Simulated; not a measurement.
C2H4BSi, SMILES `C#C[B-][SiH3]` (excited singlet) (charge -1, multiplicity 1). This singlet is an excited state, 0.38 eV above the relaxed triplet at the level frozen-core SC-NEVPT2@CASSCF(2e,2o)/aug-cc-pVTZ.

Cartesian coordinates (Å):
```xyz
8

C      2.5055     1.3764    -0.3076
C      1.5000     0.5678    -0.3948
B      0.3824    -0.2724    -0.4556
Si    -1.5015    -0.5959    -0.1746
H      3.4867     1.0714    -0.6903
H     -2.2183    -0.3534    -1.4727
H     -2.2900     0.2111     0.8374
H     -1.8650    -2.0050     0.2065
```
Charge -1, spin multiplicity 1.

The restricted HF start is unstable towards unrestricted orbitals.

Give the natural occupations of the active orbitals, the CASSCF energy and the corrected energy for frozen-core SC-NEVPT2@CASSCF(2e,2o)/aug-cc-pVTZ // PBE0-D3(BJ)/def2-TZVPD.


```json
{
 "natural_occupations": "1.93, 0.07",
 "CASSCF energy": "-391.6080 Ha",
 "corrected_energy": "-392.1323 Ha"
}
```
